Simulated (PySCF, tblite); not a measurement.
Isomers of C3H5Cl2NSi, one GFN2-xTB conformer each. Single-point energies are computed at PBE0/pcSseg-1 (PySCF, gas phase, no added dispersion term), electronic only.

```
            SMILES  GFN2-xTB relative energy (kJ/mol)
 N#CC[SiH2]C(Cl)Cl                              119.4
N#CC[Si@@H](Cl)CCl                                0.0
 N#C[SiH2]CC(Cl)Cl                              130.5
```

Conformers: `[N:1]#[C:2][CH2:3][SiH2:4][CH:5]([Cl:6])[Cl:7]` with C2–C3–Si4–C5 -57°, C3–Si4–C5–Cl6 178°; `[N:1]#[C:2][CH2:3][Si@@H:4]([Cl:5])[CH2:6][Cl:7]` with C2–C3–Si4–Cl5 -178°, C3–Si4–C6–Cl7 -55°; `[N:1]#[C:2][SiH2:3][CH2:4][CH:5]([Cl:6])[Cl:7]` with C2–Si3–C4–C5 43°, Si3–C4–C5–Cl6 54°.

Q: What does PBE0/pcSseg-1 give for the same structures?

A: 
```
            SMILES  PBE0/pcSseg-1 E (Eh)  PBE0/pcSseg-1 (kJ/mol)  GFN2-xTB (kJ/mol)  point group
N#CC[Si@@H](Cl)CCl           -1381.32051                     0.0                0.0           C1
 N#C[SiH2]CC(Cl)Cl           -1381.26406                   148.2              130.5           C1
 N#CC[SiH2]C(Cl)Cl           -1381.25641                   168.3              119.4           C1
```

Both levels put the same isomer lowest; measured from each level's own lowest isomer, the values differ by up to 48.9 kJ/mol (N#CC[SiH2]C(Cl)Cl: 119.4 against 168.3). 

Q: Which frontier levels, dipoles and rotational constants go with these structures?

A: 
| SMILES | HOMO (eV, PBE0/pcSseg-1) | LUMO (eV) | dipole (D) | A, B, C (MHz) |
| --- | --- | --- | --- | --- |
| N#CC[Si@@H](Cl)CCl | -8.57 | -0.36 | 2.82 | 1590, 1115, 754.8 |
| N#C[SiH2]CC(Cl)Cl | -8.91 | -0.76 | 3.72 | 2230, 822.6, 785.2 |
| N#CC[SiH2]C(Cl)Cl | -8.48 | -0.57 | 3.53 | 2105, 858.5, 773.2 |

Q: What happens when harmonic zero-point energies from GFN2-xTB frequencies are added?

A: 
```json
{"SMILES": "N#CC[Si@@H](Cl)CCl", "ZPE (kJ/mol)": "191.9", "electronic (kJ/mol)": "0.0", "with ZPE (kJ/mol)": "0.0"}
{"SMILES": "N#C[SiH2]CC(Cl)Cl", "ZPE (kJ/mol)": "185.3", "electronic (kJ/mol)": "148.2", "with ZPE (kJ/mol)": "141.6"}
{"SMILES": "N#CC[SiH2]C(Cl)Cl", "ZPE (kJ/mol)": "183.4", "electronic (kJ/mol)": "168.3", "with ZPE (kJ/mol)": "159.8"}
```

The zero-point energies span 8.5 kJ/mol. The order is unchanged.

Wall times with 12 atoms in the input: PBE0/pcSseg-1 NMR shielding in PySCF (3 runs), 46 to 50 s each. They ran on one thread of Arm Neoverse N1. The hosts were shared with other jobs, which can slow a run.
